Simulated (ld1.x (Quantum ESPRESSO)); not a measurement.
# americium (Am): ultrasoft pseudisation with BP86, scalar-relativistic reference atom.

* Element: Am (Z = 95)
* Generator: ld1.x (Quantum ESPRESSO) 7.5
* Type: ultrasoft
* Functional: BP86
* Relativity: scalar-relativistic
* Frozen core: [Xe] 4f14 5d10
* Valence charge: 17
* Reference configuration: 5f7 6s2 6p6 6d0 7s1.5 7p0 (charge +0.5)
* Partial waves: 6s (bound): rcut 2.20, rcutus 2.40 bohr; 7s (bound): rcut 2.20, rcutus 2.40 bohr; 6p (bound): rcut 3.10, rcutus 3.45 bohr; 7p (bound, empty): rcut 3.10, rcutus 3.45 bohr; 6d (bound, empty): rcut 2.60, rcutus 3.35 bohr; 6d channel at 0.65 Ry: rcut 2.60, rcutus 3.35 bohr; 5f (bound): rcut 0.85, rcutus 1.15 bohr; 5f channel at 0.4 Ry: rcut 0.85, rcutus 1.15 bohr
* Local potential: all-electron potential smoothed inside 1.60 bohr (lloc = -1)
* Core correction: none
* Augmentation charge: built from norm-conserving waves at rcut, not smoothed further

All-electron outer shells of the reference configuration (BP86, scalar-relativistic, ld1.x):

```json
{"shell": "5p", "level (eV)": "-235.92", "outermost node (bohr)": "0.39", "outermost maximum (bohr)": "0.67"}
{"shell": "5d", "level (eV)": "-114.28", "outermost node (bohr)": "0.41", "outermost maximum (bohr)": "0.75"}
{"shell": "6s", "level (eV)": "-53.99", "outermost node (bohr)": "0.73", "outermost maximum (bohr)": "1.26"}
{"shell": "6p", "level (eV)": "-26.02", "outermost node (bohr)": "0.83", "outermost maximum (bohr)": "1.52"}
{"shell": "7s", "level (eV)": "-6.56", "outermost node (bohr)": "1.65", "outermost maximum (bohr)": "3.35"}
{"shell": "5f", "level (eV)": "-5.66", "outermost node (bohr)": "0.41", "outermost maximum (bohr)": "0.96"}
{"shell": "6d", "level (eV)": "-3.99", "outermost node (bohr)": "1.01", "outermost maximum (bohr)": "2.39"}
{"shell": "7p", "level (eV)": "-3.01", "outermost node (bohr)": "2.13", "outermost maximum (bohr)": "4.69"}
```

(1) Is a potential produced?

Answers

(1) No. ld1.x (Quantum ESPRESSO) 7.5 stopped with "chargeps: negative rho": the pseudo-density turned negative during the self-consistent test, most likely because a state had been found with a wrong node count and its wave set to zero before. Before that it printed "Warning: n=2, l=1 expected 0 nodes, found 1".

Timing: the calculation behind this lasted 0.86 s of wall time on one thread (processor not recorded).
